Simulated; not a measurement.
Values are calculated unless marked as measured or tabulated.
All-electron atom: U LXV in [Ar] 3d10 (the NIST ground configuration).

Code: a radial shooting solver on a logarithmic mesh with Libxc functionals. Model: scalar-relativistic Kohn-Sham, r2SCAN, spin-polarised, spherical densities, finite nucleus; meta-GGA in the generalised Kohn-Sham scheme; Fermi nuclear charge, rms radius 5.8571 fm.

Energy parts (Ry):
| part | energy |
|---|---|
| total | -48645.1505 |
| kinetic | 58193.5458 |
| electron-nucleus | -113457.7146 |
| Hartree | 7251.1553 |
| exchange-correlation | -632.1371 |

Orbitals (lengths in bohr, moments of r in powers of bohr; <r^-3> diverges for s and p1/2; r(90%) holds 90 % of the orbital's charge):
| orbital | occ. | eigenvalue (Ry) | <r^4> | <r> | <r^-3> | r(90%) |
|---|---|---|---|---|---|---|
| 1s | 2 | -8831.795 | 1.960e-07 | 0.01365 | - | 0.0253 |
| 2s | 2 | -1892.892 | 0.00002652 | 0.05718 | - | 0.0893 |
| 2p | 6 | -1623.772 | 0.00002401 | 0.05322 | 47820 | 0.0870 |
| 3s | 2 | -683.2002 | 0.0008567 | 0.1449 | - | 0.212 |
| 3p | 6 | -607.1104 | 0.0009843 | 0.1478 | 12240 | 0.220 |
| 3d | 10 | -544.1755 | 0.0007251 | 0.1336 | 1370 | 0.205 |
| 4s | 0 | -341.2138 | 0.01127 | 0.2832 | - | 0.400 |
| 4p | 0 | -312.1931 | 0.01351 | 0.2944 | 4492 | 0.420 |

The highest occupied level is 3d at -7403.9 eV. For comparison, the ionisation energy in NIST's Atomic Spectra Database is 7393 eV (theoretical). In exact Kohn-Sham theory the highest level is minus the ionisation energy; the functional's error, spin-orbit coupling or QED terms that a run lacks, the filling of open shells and the uncertainty of a tabulated value can all part the two.

Beside tabulated values, note that scalar-relativistic runs lack spin-orbit coupling.

Cost: the calculation behind this took 0.14 s (wall time) on one thread (processor not recorded).
